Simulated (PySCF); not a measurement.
Constitutional and geometric isomers with formula H6OSi3. Gas-phase values, no solvent. One relaxed conformer stands for each flexible species; it need not be the lowest. Strings in code marks are SMILES.

Method: PySCF with r2SCAN-D4/def2-TZVP. Delta-SCF ions had no search for a lower state. Excitations are Tamm–Dancoff values on a coarser integration grid. The basis has no diffuse functions, so Rydberg states are missing or too high.

```csv
species,S1–T1 gap (TDA) (eV),T1 excitation (TDA) (eV),vertical ionisation energy (Delta-SCF) (eV),S1 oscillator strength
`O1[SiH2][SiH2][SiH2]1`,[?],4.53,9.20,0.149
`[SiH3][Si@H]1[SiH2]O1`,1.40,3.42,8.73,0.051
`[Si](=[SiH2])([SiH3])O` (H–O–Si–Si torsion 29°),2.20,1.55,7.62,0.005
`O/[SiH]=[SiH]/[SiH3]` (H–O–Si–Si torsion 22°),2.37,[?],7.86,[?]
`O/[SiH]=[SiH]\[SiH3]` (H–O–Si–Si torsion 156°),[?],1.72,7.75,[?]
"`[SiH2](O)[SiH]=[SiH2]` (H–O–Si–Si torsion 169°, O–Si–Si–Si torsion -23°)",[?],1.62,7.73,0.031
```

Question: Some entries are withheld; supply them.

Answer: 
- `O1[SiH2][SiH2][SiH2]1`, S1–T1 gap (TDA) (eV): 0.98
- `O/[SiH]=[SiH]/[SiH3]` (H–O–Si–Si torsion 22°), T1 excitation (TDA) (eV): 1.80
- `O/[SiH]=[SiH]/[SiH3]` (H–O–Si–Si torsion 22°), S1 oscillator strength: 0.059
- `O/[SiH]=[SiH]\[SiH3]` (H–O–Si–Si torsion 156°), S1–T1 gap (TDA) (eV): 2.43
- `O/[SiH]=[SiH]\[SiH3]` (H–O–Si–Si torsion 156°), S1 oscillator strength: 0.248
- `[SiH2](O)[SiH]=[SiH2]` (H–O–Si–Si torsion 169°, O–Si–Si–Si torsion -23°), S1–T1 gap (TDA) (eV): 2.41
